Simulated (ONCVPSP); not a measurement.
## PBEsol ONCV dataset for barium, scalar-relativistic all-electron reference.

barium, optimised norm-conserving Vanderbilt (ONCV), made with ONCVPSP 4.0.1 (PBEsol, scalar-relativistic). Core [Kr] 4d10, reference 5s2 5p6 6s1 6p1. Waves: 5s+6s: rc 2.45 bohr, ncon 4, nbas 9, qcut 6 1/bohr, 2 projectors; 5p+6p: rc 2.60 bohr, ncon 4, nbas 7, qcut 4.6 1/bohr, 2 projectors; d scattering state at 0.1 Ha: rc 2.80 bohr, ncon 4, nbas 6, qcut 3.8 1/bohr, 2 projectors, debl 1.5 Ha. Local part: polynomial inside 2.20 bohr (lpopt 5, dvloc0 0 Ha). Core correction: none.

(1) Does this generation succeed?

Results:

(1) No. ONCVPSP 4.0.1 stopped with "test_data: must have ncon+3 <= nbas <= ncon+5, l= 2": the input breaks a rule of the program on the basis size: nbas must lie between ncon + 3 and ncon + 5.

Cost: the ONCVPSP run behind this lasted 0.02 s of wall time on one thread (processor not recorded).
